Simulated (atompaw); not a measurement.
# LDA (PW92) PAW (atompaw) dataset for neptunium, scalar-relativistic all-electron reference.

- Element: Np
- Generator: atompaw 4.2.0.5
- Type: PAW
- Functional: LDA (PW92)
- Relativity: scalar-relativistic
- Frozen core: [Xe] 4f14 5d10
- Valence charge: 15
- Reference configuration: 5f4 6s2 6p6 6d2 7s1 7p0
- Partial waves: 6s (bound): rc 1.65 bohr; 7s (bound): rc 2.00 bohr; 6p (bound): rc 3.00 bohr; 7p (bound, empty): rc 2.80 bohr; 6d (bound): rc 3.00 bohr; 6d channel at 2.05 Ry: rc 3.00 bohr; 5f (bound): rc 3.00 bohr; 5f channel at 0.85 Ry: rc 3.00 bohr
- Local potential: bessel scheme, radius 2.30 bohr
- Core correction: smooth core density matched at 2.95 bohr
- Augmentation charge: sinc compensation charge, radius 2.70 bohr; PAW radius 3.00 bohr; waves and projectors: custom polynom vanderbiltortho

Q: Does this generation succeed?

A: No. atompaw 4.2.0.5 stopped with "atompaw: The overlap operator has at least one negative eigenvalue!": the overlap operator built from these waves and projectors is not positive definite.

The atompaw run behind this lasted 10 s of wall time on one thread (processor not recorded).
